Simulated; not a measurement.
Relaxation of TeO2 (start shape: linear). Method: frozen-core MP2/def2-TZVP with def2 ECPs, restricted.

Input:
```yaml
crystal:
  periodic: [false, false, false]
  atoms:
    - { symbol: Te, position_ang: [0.0, 0.0, 0.0] }
    - { symbol: O, position_ang: [0.0, 0.0, 1.8046] }
    - { symbol: O, position_ang: [0.0, 0.0, -1.8046] }
basis:
  gaussian: { orbitals: def2-TZVP }
correlation:
  method: mp2
scf:
  omitted_lower_state_checks: [cluster_reference, increment]
magnetization:
  spin_polarized: false
relax:
  f_tol: 0.004
  max_steps: 150
  escape_saddle: false
```

Output:

```
[...]
relax step  52: F+E_penalty+E_count = -11363.52156686 eV  Δ(F+E_penalty+E_count) = +2.756e-3 eV  max|allowed force component| = 8.307e0 eV/Å  Δτ_max = 0.0002 Å  (160 SCF iters, rejected (line search))
these checks for a lower state are left out or cut short: starts, cluster_reference, orbital_swaps, neighbouring_geometries, increment
integrals: 0.07 GiB planned
960 factors; integrals over basis functions are off by at most 3.6e-4 eV
mean field: 0.30 GiB planned
mean field evaluation 1664: about -11334.0895 eV, gradient 2.7e-2 eV
mean field -11334.08946157 eV, -416.5201051909 hartree, gradient 2.7e-6 eV, S^2 0.000000; 1 other end points of the search recorded, 0 dependent functions left out; unrestricted orbitals would lower it
6 core orbitals not correlated
reference -11334.08946157 eV, -416.5201051909 hartree; 14, 14 occupied and 92, 92 virtual orbitals, 960 factors
densities: 0.25 GiB planned
second order -29.43340223 eV of doubles, -0.00000000 eV of singles
the calculation of the forces begins
relax step  53: F+E_penalty+E_count = -11363.52286380 eV  Δ(F+E_penalty+E_count) = +1.459e-3 eV  max|allowed force component| = 8.305e0 eV/Å  Δτ_max = 0.0001 Å  (139 SCF iters, rejected (line search))
these checks for a lower state are left out or cut short: starts, cluster_reference, orbital_swaps, neighbouring_geometries, increment
integrals: 0.07 GiB planned
960 factors; integrals over basis functions are off by at most 3.6e-4 eV
mean field: 0.30 GiB planned
mean field evaluation 1696: about -11334.0897 eV, gradient 1.8e-6 eV
mean field -11334.08974690 eV, -416.5201156765 hartree, gradient 9.6e-10 eV, S^2 0.000000; 1 other end points of the search recorded, 0 dependent functions left out; unrestricted orbitals would lower it
6 core orbitals not correlated
reference -11334.08974690 eV, -416.5201156765 hartree; 14, 14 occupied and 92, 92 virtual orbitals, 960 factors
densities: 0.25 GiB planned
second order -29.43376578 eV of doubles, -0.00000000 eV of singles
the calculation of the forces begins
relax step  54: F+E_penalty+E_count = -11363.52351268 eV  Δ(F+E_penalty+E_count) = +8.099e-4 eV  max|allowed force component| = 8.305e0 eV/Å  Δτ_max = 0.0000 Å  (248 SCF iters, rejected (line search))
these checks for a lower state are left out or cut short: starts, cluster_reference, orbital_swaps, neighbouring_geometries, increment
integrals: 0.07 GiB planned
960 factors; integrals over basis functions are off by at most 3.6e-4 eV
mean field: 0.30 GiB planned
mean field evaluation 1728: about -11333.5888 eV, gradient 2.0e-2 eV
mean field evaluation 1760: about -11334.0899 eV, gradient 1.7e-3 eV
mean field -11334.08988955 eV, -416.5201209189 hartree, gradient 2.0e-10 eV, S^2 0.000000; 1 other end points of the search recorded, 0 dependent functions left out; unrestricted orbitals would lower it
6 core orbitals not correlated
reference -11334.08988955 eV, -416.5201209189 hartree; 14, 14 occupied and 92, 92 virtual orbitals, 960 factors
densities: 0.25 GiB planned
second order -29.43394755 eV of doubles, -0.00000000 eV of singles
the calculation of the forces begins
relax step  55: F+E_penalty+E_count = -11363.52383710 eV  Δ(F+E_penalty+E_count) = +4.855e-4 eV  max|allowed force component| = 8.305e0 eV/Å  Δτ_max = 0.0000 Å  (259 SCF iters, rejected (line search))
these checks for a lower state are left out or cut short: starts, cluster_reference, orbital_swaps, neighbouring_geometries, increment
integrals: 0.07 GiB planned
960 factors; integrals over basis functions are off by at most 3.6e-4 eV
mean field: 0.30 GiB planned
mean field evaluation 1792: about -11334.0785 eV, gradient 1.1e0 eV
mean field -11334.08996087 eV, -416.5201235400 hartree, gradient 2.1e-10 eV, S^2 0.000000; 1 other end points of the search recorded, 0 dependent functions left out; unrestricted orbitals would lower it
6 core orbitals not correlated
reference -11334.08996087 eV, -416.5201235400 hartree; 14, 14 occupied and 92, 92 virtual orbitals, 960 factors
densities: 0.25 GiB planned
second order -29.43403844 eV of doubles, -0.00000000 eV of singles
the calculation of the forces begins
relax step  56: F+E_penalty+E_count = -11363.52399931 eV  Δ(F+E_penalty+E_count) = +3.233e-4 eV  max|allowed force component| = 8.305e0 eV/Å  Δτ_max = 0.0000 Å  (362 SCF iters, rejected (line search))
Unfinished report: …
this run last wrote the structure of step 34 to last_step.txt
Error: geometry relaxation stalled after 56 steps at max|allowed force component| = 2.03e0 eV/Å: a line search along the steepest descent rejected every trial down to a displacement of 9.8e-6 Å, where the energy changed by +3.23e-4 eV against the -3.96e-5 eV the forces predict — the energy disagrees with the forces at that scale, which further steps cannot mend; in a Gaussian basis set `accuracy: high`, else tighten `scf.convergence` (under a hybrid functional on plane waves `scf.exx.energy_threshold` too), narrow the smearing (`scf.occupations.width`), refine the k-mesh (`kpoints`) and, where the input allows it, the basis (`basis.ecutwfc`)
```

The run did not converge; its last values are not results. Cause: geometry relaxation stalled after 56 steps at max|allowed force component| = 2.03e0 eV/Å: a line search along the steepest descent rejected every trial down to a displacement of 9.8e-6 Å, where the energy changed by +3.23e-4 eV against the -3.96e-5 eV the ….
